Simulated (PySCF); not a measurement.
## Shieldings and the share of exact exchange

Molecule: `BCB[O][GeH3]`, CH$_{8}$B$_{2}$GeO.

Molfile (atoms numbered from 1):
```
CH8B2GeO
     RDKit          3D

 13 12  0  0  0  0  0  0  0  0999 V2000
   -1.7884   -0.0671    1.0476 B   0  0  0  0  0  0  0  0  0  0  0  0
   -1.2414   -0.0182   -0.3955 C   0  0  0  0  0  0  0  0  0  0  0  0
   -0.1151    1.1091   -0.3532 B   0  0  0  0  0  0  0  0  0  0  0  0
    1.1704    0.8736   -0.0329 O   0  0  0  0  0  0  0  0  0  0  0  0
    2.0933   -0.5897    0.4662 Ge  0  0  0  0  0  4  0  0  0  0  0  0
   -1.3189   -0.8365    1.8601 H   0  0  0  0  0  0  0  0  0  0  0  0
   -2.6404    0.7062    1.4246 H   0  0  0  0  0  0  0  0  0  0  0  0
   -1.9986    0.3352   -1.1126 H   0  0  0  0  0  0  0  0  0  0  0  0
   -0.7908   -0.9722   -0.7119 H   0  0  0  0  0  0  0  0  0  0  0  0
   -0.4019    2.2629   -0.6038 H   0  0  0  0  0  0  0  0  0  0  0  0
    3.1896   -0.7585   -0.5933 H   0  0  0  0  0  0  0  0  0  0  0  0
    1.1588   -1.8081    0.5249 H   0  0  0  0  0  0  0  0  0  0  0  0
    2.6734   -0.2494    1.8439 H   0  0  0  0  0  0  0  0  0  0  0  0
  1  2  1  0
  2  3  1  0
  3  4  1  0
  4  5  1  0
  1  6  1  0
  1  7  1  0
  2  8  1  0
  2  9  1  0
  3 10  1  0
  5 11  1  0
  5 12  1  0
  5 13  1  0
M  END
```

GIAO shieldings (ppm, equivalent atoms averaged) in PySCF 2.14.0 with density-fitted response routines on the PBE0-D3(BJ)/def2-SVP geometry, basis pcSseg-1, gas phase, non-relativistic:

| functional | exact exchange (%) | σ(B1) | σ(B3) | σ(C2) | σ(O4) |
| --- | --- | --- | --- | --- | --- |
| BLYP | 0 | 9.3 | 44.8 | 121.2 | 98.0 |
| BP86 | 0 | 13.2 | 48.3 | 124.3 | 102.5 |
| PBE | 0 | 11.3 | 47.5 | 123.8 | 99.6 |
| B3LYP | 20 | 13.3 | 48.2 | 128.5 | 119.1 |
| PBE0 | 25 | 16.7 | 51.7 | 133.0 | 125.9 |
| BHandHLYP | 50 | 20.0 | 53.6 | 137.9 | 146.4 |
| HF | 100 | 35.2 | 65.2 | 152.3 | 185.6 |

Question: Fit each shielding as a line in the percentage of exact exchange.

Answer: σ(B1) = 10.5 + 0.23 x (rms 1.7 ppm); σ(B3) = 46.3 + 0.18 x (rms 1.5 ppm); σ(C2) = 123.4 + 0.29 x (rms 1.3 ppm); σ(O4) = 101.3 + 0.86 x (rms 2.2 ppm). The functionals also differ in their semilocal parts, which the line can't hold; Hartree–Fock has no correlation at all.

Question: What does the line predict for mPW1PW91 (25 %), and what does the run give?

Answer: σ(B1): 16.2 predicted, 17.6 computed; σ(B3): 50.8 predicted, 51.9 computed; σ(C2): 130.7 predicted, 133.1 computed; σ(O4): 122.8 predicted, 127.0 computed ppm.

Cost: 8 timed runs behind this (inputs of 13 atoms) took 6.3 to 16 s of wall time each (median 14 s), on one thread of Arm Neoverse V1 or Arm Neoverse V2. For example: HF/pcSseg-1 NMR shielding, 6.3 s; BHandHLYP/pcSseg-1 NMR shielding, 10 s; B3LYP/pcSseg-1 NMR shielding, 14 s; PBE0/pcSseg-1 NMR shielding, 15 s; BP86/pcSseg-1 NMR shielding, 16 s; PBE/pcSseg-1 NMR shielding, 16 s. The times give a sense of scale, and aren't a controlled comparison. The hosts were shared, so the times are rough.
